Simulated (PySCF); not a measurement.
Members of one series of related molecules.

All values: PBE0/pcSseg-1 (PySCF) at GFN2-xTB geometries, gas phase, one conformer each.

(1) Rank by dipole moment, lowest first.
A. `Nc1ccccc1N` (o-phenylenediamine)
B. `[CH3:1][S@:2](=[O:3])[c:4]1[cH:5][cH:6][cH:7][cH:8][c:9]1[NH2:10]` with C1–S2–C4–C5 -99°
C. 2-chloroaniline, `Nc1ccccc1Cl`

(2) Rank by the lowest IAO charge on any atom, highest value first.
A. `c1c(c(ccc1)Cl)N`
B. `C[S@](=O)c1ccccc1N`
C. `NC1=CC=CC=C1N`

(3) Rank by LUMO energy, highest first.
A. `Nc1ccccc1Cl`
B. `C[S@](=O)c1ccccc1N`
C. `c1(c(N)cccc1)N`

## Answers

(1) A (1.60 D), C (1.92 D), B (2.44 D).

(2) A (-0.503 e), C (-0.528 e), B (-0.897 e).

(3) C (0.33 eV), A (-0.31 eV), B (-0.62 eV).

All values together:

| SMILES | formula | μ (D) | HOMO (eV) | LUMO (eV) | lowest IAO charge (e) | highest IAO charge (e) | lowest Hirshfeld charge (e) | highest Hirshfeld charge (e) |
| --- | --- | --- | --- | --- | --- | --- | --- | --- |
| Nc1ccccc1Cl | C6H6ClN | 1.92 | -6.11 | -0.31 | -0.503 (N) | +0.274 (H) | -0.194 (N) | +0.135 (H) |
| C[S@](=O)c1ccccc1N | C7H9NOS | 2.44 | -6.13 | -0.62 | -0.897 (O) | +1.102 (S) | -0.342 (O) | +0.348 (S) |
| Nc1ccccc1N | C6H8N2 | 1.60 | -5.50 | 0.33 | -0.528 (N) | +0.262 (H) | -0.208 (N) | +0.126 (H) |
| CC#Cc1ccccc1N | C9H9N | 2.01 | -5.77 | -0.53 | -0.502 (N) | +0.275 (H) | -0.191 (N) | +0.132 (H) |

Conformers: `[CH3:1][S@:2](=[O:3])[c:4]1[cH:5][cH:6][cH:7][cH:8][c:9]1[NH2:10]` with C1–S2–C4–C5 -99°.

Cost: 4 timed runs behind this (PBE0/pcSseg-1 NMR shielding; inputs of 14 to 19 atoms) needed 22 to 51 s of wall time each, on one thread of Arm Neoverse V1 (where recorded). Some hosts were shared, so the times are rough.
